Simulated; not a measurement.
Cost and result for the atomization energy of CH$_{5}$B$_{2}$ClOSi (11 atoms, 13 bonds).

```xyz
11

B     0.131   -0.969   -0.316
Si   -0.350    0.407    1.323
Cl    1.181    1.112    2.470
B    -0.497    0.840   -0.584
C     0.668    0.360   -1.348
O     1.437   -0.596   -0.718
H    -0.449   -1.964   -0.609
H     0.087   -1.122    1.139
H    -1.561    0.207    2.143
H    -1.469    1.325   -1.073
H     0.820    0.401   -2.428
```

Charge 0, multiplicity 1. The bonds changed during the relaxation, so this is another structure than the one it started from. Geometry: relaxed with PBE0-D4/def2-TZVP. It is one conformer, not always the lowest. Program: an electronic-structure code. All runs use 4 threads of a server CPU on a shared host. Times are those of one run each, without the atoms' runs, and a repeat can differ threefold. Electronic energies, without spin–orbit coupling; frozen cores. CCSD(T)/CBS adds CCSD(T) − MP2 in def2-TZVPP to the MP2 limit, and its time is that of the two runs behind it. T1 = 0.014. B3LYP takes the VWN-RPA correlation (the form of Gaussian; ORCA's B3LYP/G).

CCSD(T)/CBS is a level of theory with its own doubt, some kJ/mol a heavy atom from the limit and from the frozen cores, so smaller differences don't rank the functionals.

| level | functions | wall time |
| --- | --- | --- |
| LDA (SPW92)/def2-TZVPP | 278 | 1.7 s |
| revPBE-D4/def2-TZVPP | 278 | 2.9 s |
| BLYP-D4/def2-TZVPP | 278 | 2.9 s |
| CAM-B3LYP-D4/def2-TZVPP | 278 | 5.5 s |
| CCSD(T)/def2-SVP | 117 | 5.5 s |
| r2SCANh-D4/def2-TZVPP | 278 | 6.5 s |
| B3LYP-D4/def2-TZVPP (with forces) | 278 | 7 s |
| PBE-QIDH/def2-TZVPP | 278 | 8.5 s |
| B97M-V/def2-TZVPP | 278 | 9.5 s |
| ωB97X-V/def2-TZVPP | 278 | 10 s |
| MP2/def2-QZVPP | 518 | 31 s |
| CCSD(T)/def2-TZVPP | 278 | 2.4 min |
| CCSD(T)/CBS(def2) | – | 2.9 min |

What atomization energy does each give, and how far from CCSD(T)/CBS? (Estimate.)

The calculation gave: 
| level | atomization (kJ/mol) | difference from CCSD(T)/CBS | per bond |
| --- | --- | --- | --- |
| LDA (SPW92)/def2-TZVPP | 4685.9 | 677.4 | 52.1 |
| revPBE-D4/def2-TZVPP | 4050.3 | 41.8 | 3.2 |
| BLYP-D4/def2-TZVPP | 4012.5 | 4.0 | 0.3 |
| CAM-B3LYP-D4/def2-TZVPP | 4028.8 | 20.3 | 1.6 |
| CCSD(T)/def2-SVP | 3799.9 | -208.6 | -16.0 |
| r2SCANh-D4/def2-TZVPP | 4064.3 | 55.8 | 4.3 |
| B3LYP-D4/def2-TZVPP (with forces) | 4015.7 | 7.2 | 0.6 |
| PBE-QIDH/def2-TZVPP | 4038.0 | 29.5 | 2.3 |
| B97M-V/def2-TZVPP | 4088.4 | 79.9 | 6.1 |
| ωB97X-V/def2-TZVPP | 4045.0 | 36.5 | 2.8 |
| MP2/def2-QZVPP | 4081.9 | 73.4 | 5.6 |
| CCSD(T)/def2-TZVPP | 3904.6 | -103.9 | -8.0 |
| CCSD(T)/CBS(def2) | 4008.5 | 0.0 | 0.0 |

In def2-TZVPP, CCSD(T) changes the Hartree–Fock value by +990.6 kJ/mol (the triples alone add +82.1 kJ/mol) and MP2 changes it by +1106.4 kJ/mol; breaking electron pairs costs correlation energy, which Hartree–Fock lacks. From r2SCAN to r2SCAN0 (25 % exact exchange), in def2-TZVPP and without D4, the atomization energy moves by −76.0 kJ/mol: exact exchange takes away binding that semilocal exchange gives to molecules. Leaving LDA and LC-ωPBE aside and taking each functional with its dispersion term where it has one, the values, not all of them listed here, spread over 266.3 kJ/mol, from BHLYP-D4 to PBE-D4. LDA lies +557.0 kJ/mol from PBE without D4, its usual overbinding.

Hardware for the timed runs behind this: 2 to 4 threads of Arm Neoverse V1 (where recorded). Some machines were shared with other jobs. The program was a development build.
